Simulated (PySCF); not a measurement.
Si(H)2(Cl)(Et) (C2H7ClSi), SMILES CC[SiH2]Cl. Heavy atoms are numbered as in [SiH2:1]([Cl:2])[CH2:3][CH3:4]. Hydrogens are named by the atom that carries them.

Geometry: B3LYP-D3(BJ)/def2-SVP. Other conformers were not sampled.

Calculation: CAM-B3LYP/def2-TZVP in PySCF.

ESP charges are fitted to the potential on shells at 1.4 to 2.0 van der Waals radii. Atomic charges (e), one atom of each kind:

```json
[
 {"atom": "Si1 (SiH2)", "ESP fit": "0.20", "IAO": "0.86", "meta-Löwdin": "0.73", "Löwdin": "0.02", "Mulliken": "0.40"},
 {"atom": "Cl2", "ESP fit": "-0.17", "IAO": "-0.35", "meta-Löwdin": "-0.33", "Löwdin": "0.17", "Mulliken": "-0.27"},
 {"atom": "C3 (CH2)", "ESP fit": "0.00", "IAO": "-0.55", "meta-Löwdin": "-0.44", "Löwdin": "-0.43", "Mulliken": "-0.30"},
 {"atom": "C4 (CH3)", "ESP fit": "-0.33", "IAO": "-0.40", "meta-Löwdin": "-0.32", "Löwdin": "-0.33", "Mulliken": "-0.37"},
 {"atom": "H on Si1", "ESP fit": "-0.03", "IAO": "-0.14", "meta-Löwdin": "-0.11", "Löwdin": "-0.04", "Mulliken": "-0.04"},
 {"atom": "H on C3", "ESP fit": "0.05", "IAO": "0.15", "meta-Löwdin": "0.12", "Löwdin": "0.14", "Mulliken": "0.12"},
 {"atom": "H on C4", "ESP fit": "0.10", "IAO": "0.13", "meta-Löwdin": "0.11", "Löwdin": "0.12", "Mulliken": "0.12"}
]
```

Computed Mayer and Wiberg (Löwdin basis) orders of the bonds:
| bond | Mayer | Wiberg |
|---|---|---|
| Si1–Cl2 | 1.12 | 1.75 |
| Si1–C3 | 1.00 | 1.18 |
| C3–C4 | 0.95 | 1.31 |
